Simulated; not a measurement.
Species: Db LIII. Configuration: [Kr] 4d10 4f7 (not the ground configuration).

Calculated with a radial shooting solver on a logarithmic mesh with Libxc functionals: Dirac Kohn-Sham, PBE, spin-unpolarised, spherical densities, point nucleus; open shells fill j = l - 1/2 first.

Energy parts (hartree):
total: -37985.5262
kinetic: 52016.9334
electron-nucleus: -98048.6496
Hartree: 8562.1038
exchange-correlation: -515.9138

Orbitals (lengths in bohr, moments of r in powers of bohr):
orbital  occ.  eigenvalue (hartree)      <r^2>  small-component weight
1s1/2       2             -6036.639  0.0001742                1.76e-01
2s1/2       2             -1260.922   0.002508                4.28e-02
2p1/2       2             -1222.551   0.001670                4.29e-02
2p3/2       4             -943.2720   0.002822                3.39e-02
3s1/2       2             -395.3278    0.01629                1.50e-02
3p1/2       2             -378.3198    0.01443                1.50e-02
3p3/2       4             -311.0798    0.02026                1.23e-02
3d3/2       4             -286.4494    0.01492                1.22e-02
3d5/2       6             -274.0728    0.01641                1.16e-02
4s1/2       2             -165.6952    0.06958                6.16e-03
4p1/2       2             -157.8754    0.06776                6.06e-03
4p3/2       4             -137.3843    0.08817                5.12e-03
4d3/2       4             -125.8460    0.08231                4.92e-03
4d5/2       6             -122.1458    0.08780                4.72e-03
4f5/2       6             -107.7374    0.07184                4.38e-03
4f7/2       1             -106.5934    0.07405                4.30e-03
5s1/2       0             -89.33334     0.2217                2.98e-03
5p1/2       0             -85.64991     0.2244                2.91e-03
5p3/2       0             -77.59741     0.2735                2.59e-03
5d3/2       0             -72.13477     0.2763                2.47e-03
5d5/2       0             -70.63054     0.2890                2.40e-03

The highest occupied level is 4f7/2 at -2900.6 eV. The density falls to 0.001 e/bohr^3 at r = 0.82 bohr. Summed over all electrons, <r^2> = 2.309 bohr^2, which gives a Langevin (diamagnetic) susceptibility term of -1.83 x 10^-6 cm^3/mol.

Cost: the run behind this needed 0.13 s on one thread of Arm Neoverse V2. The host was shared with other jobs.
